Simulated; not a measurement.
Correlation energies from several functionals, in hartree. Species: Ni17+ [Ne] 3s1; Eu+ [Xe] 4f7 6s1; In3+ [Kr] 4d10; Cn [Rn] 5f14 6d10 7s2. Calculated with a radial shooting solver on a logarithmic mesh with Libxc functionals: non-relativistic Kohn-Sham, r2SCAN, spin-polarised, spherical densities, point nucleus; meta-GGA in the generalised Kohn-Sham scheme. Every spin shell is full or empty, so the densities are truly spherical. Functionals are evaluated on that one density, not self-consistently.

functional,Ni17+,Eu+,In3+,Cn
PW92,-1.1690,-6.1349,-4.5296,-12.205
Wigner,-0.56762,-3.2306,-2.4853,-6.0871
Chachiyo,-1.1564,-6.0523,-4.4711,-12.085
PBE,-0.44494,-3.5006,-2.5241,-7.4228
P86,-0.58818,-3.9545,-2.8514,-8.2968
PW91,-0.52198,-3.7730,-2.7283,-7.9270
AM05,-1.0586,-5.7470,-4.2229,-11.581
revTPSS,-0.45354,-3.5359,-2.5531,-7.4700
B95,-0.62836,-4.3193,-3.0811,-9.2850
Tao-Mo,-0.40813,-3.4045,-2.4388,-7.2939

Timing: 4 timed runs behind this needed 0.09 to 0.34 s of wall time each, on one thread of Arm Neoverse V2. The hosts were shared, so the times are rough.
